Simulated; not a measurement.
The inner images of a band of C2H6AlF + H2 (12 atoms, charge 0, multiplicity 1) are given out of order.

Computed with RKS LDA/6-31G*.

Initial state:

```xyz
12
Properties=species:S:1:pos:R:3
Al -0.076 0.051 0.320
C -0.019 0.211 2.254
H -0.927 -0.194 2.737
H 0.859 -0.304 2.685
H 0.062 1.274 2.552
F 1.386 0.177 -0.471
C -1.658 0.006 -0.806
H -2.524 -0.455 -0.295
H -1.959 1.032 -1.092
H -1.480 -0.546 -1.748
H -0.392 -2.218 0.195
H -0.023 -2.178 0.873
```

Final state:

```xyz
12
Properties=species:S:1:pos:R:3
Al 0.078 -0.672 -0.309
C -0.160 -0.184 2.228
H -1.134 0.328 2.233
H 0.254 -0.237 3.249
H 0.572 0.384 1.616
F 1.356 0.399 -0.421
C -1.705 -0.026 -0.701
H -2.478 -0.670 -0.241
H -1.862 1.009 -0.346
H -1.891 -0.025 -1.792
H 0.500 -2.215 -0.204
H -0.283 -1.236 1.893
```

Question: Put them in order from the first end to the last, with their energies above the first end.
A.
```xyz
12
Properties=species:S:1:pos:R:3
Al -0.023 -0.318 0.064
C -0.125 -0.118 2.135
H -1.183 -0.068 2.449
H 0.457 -0.608 2.938
H 0.285 0.915 2.097
F 1.436 0.249 -0.488
C -1.706 0.004 -0.820
H -2.515 -0.590 -0.358
H -1.990 1.071 -0.754
H -1.659 -0.261 -1.891
H 0.172 -2.032 0.486
H 0.098 -1.389 1.347
```
B.
```xyz
12
Properties=species:S:1:pos:R:3
Al 0.008 -0.536 -0.156
C -0.106 -0.193 2.243
H -1.172 -0.071 2.488
H 0.473 -0.517 3.120
H 0.328 0.773 1.918
F 1.406 0.307 -0.474
C -1.721 0.024 -0.807
H -2.523 -0.569 -0.331
H -1.975 1.094 -0.725
H -1.732 -0.236 -1.884
H 0.219 -2.100 0.208
H 0.043 -1.121 1.604
```
C.
```xyz
12
Properties=species:S:1:pos:R:3
Al -0.051 -0.123 0.199
C -0.105 0.063 2.142
H -1.153 0.021 2.495
H 0.495 -0.600 2.796
H 0.278 1.083 2.319
F 1.421 0.121 -0.539
C -1.692 0.017 -0.820
H -2.514 -0.554 -0.349
H -1.993 1.084 -0.784
H -1.635 -0.266 -1.885
H 0.098 -2.206 0.478
H 0.101 -1.783 1.152
```
D.
```xyz
12
Properties=species:S:1:pos:R:3
Al -0.071 0.014 0.274
C -0.051 0.202 2.208
H -1.056 0.024 2.635
H 0.658 -0.482 2.710
H 0.250 1.228 2.490
F 1.391 0.109 -0.518
C -1.681 0.019 -0.808
H -2.486 -0.584 -0.347
H -2.067 1.055 -0.883
H -1.525 -0.343 -1.839
H -0.146 -2.302 0.281
H 0.033 -2.082 1.002
```
E.
```xyz
12
Properties=species:S:1:pos:R:3
Al 0.040 -0.643 -0.269
C -0.133 -0.201 2.283
H -1.182 0.079 2.460
H 0.408 -0.322 3.236
H 0.393 0.584 1.706
F 1.353 0.379 -0.388
C -1.710 0.009 -0.784
H -2.519 -0.540 -0.267
H -1.858 1.090 -0.616
H -1.845 -0.174 -1.868
H 0.384 -2.200 -0.094
H -0.084 -1.205 1.805
```

Answer: D (+0.02 eV), C (+0.23 eV), A (+0.90 eV), B (-0.09 eV), E (-0.38 eV).

Run time: 2.1 min on 1 thread of Arm Neoverse V2 (shared host), peak memory 0.12 GiB.
